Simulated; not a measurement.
All-electron atom: the iodine ion I2+ in [Kr] 4d10 5s2 5p3. Method: scalar-relativistic Kohn-Sham, r2SCAN, spin-unpolarised, spherical densities, finite nucleus; meta-GGA in the generalised Kohn-Sham scheme; Fermi nuclear charge, rms radius 4.75 fm; computed with a radial shooting solver on a logarithmic mesh with Libxc functionals.

Unscreened Slater integrals over Kohn-Sham orbitals (eV). Empty in this configuration: 5d.

\begin{tabular}{lr}
integral & value \\ \hline
F0(5p,5p) & 11.125 \\
F2(5p,5p) & 6.0419 \\
F0(5p,5s) & 11.911 \\
G1(5p,5s) & 7.9664 \\
F0(5p,4d) & 13.876 \\
F2(5p,4d) & 3.8749 \\
G1(5p,4d) & 1.2071 \\
G3(5p,4d) & 1.1220 \\
F0(5p,4p) & 14.093 \\
F2(5p,4p) & 3.3342 \\
G0(5p,4p) & 0.64227 \\
G2(5p,4p) & 0.82662 \\
F0(5p,5d) & 8.7942 \\
F2(5p,5d) & 4.1950 \\
G1(5p,5d) & 4.7418 \\
G3(5p,5d) & 2.9498 \\
F0(5s,5s) & 12.956 \\
F0(5s,4d) & 15.835 \\
G2(5s,4d) & 1.9277 \\
F0(5s,4p) & 16.145 \\
G1(5s,4p) & 1.1216 \\
F0(5s,5d) & 9.1151 \\
G2(5s,5d) & 2.8566 \\
F0(4d,4d) & 26.762 \\
F2(4d,4d) & 13.571 \\
F4(4d,4d) & 9.0115 \\
F0(4d,4p) & 28.598 \\
F2(4d,4p) & 14.571 \\
G1(4d,4p) & 18.539 \\
G3(4d,4p) & 11.500 \\
F0(4d,5d) & 9.8986 \\
F2(4d,5d) & 1.8308 \\
F4(4d,5d) & 0.75510 \\
G0(4d,5d) & 0.43441 \\
G2(4d,5d) & 0.51015 \\
G4(4d,5d) & 0.41207 \\
F0(4p,4p) & 30.873 \\
F2(4p,4p) & 16.247 \\
F0(4p,5d) & 10.003 \\
F2(4p,5d) & 1.5741 \\
G1(4p,5d) & 0.59091 \\
G3(4p,5d) & 0.45094 \\
F0(5d,5d) & 7.5756 \\
F2(5d,5d) & 3.9822 \\
F4(5d,5d) & 2.6419 \\
\end{tabular}

Derived for the open shells (J is the average intra-shell exchange parameter used in DFT+U). 5p: J = F2/5 = 1.208 eV.

Run time: the run behind this needed 0.1 s (wall time) on one thread (processor not recorded).
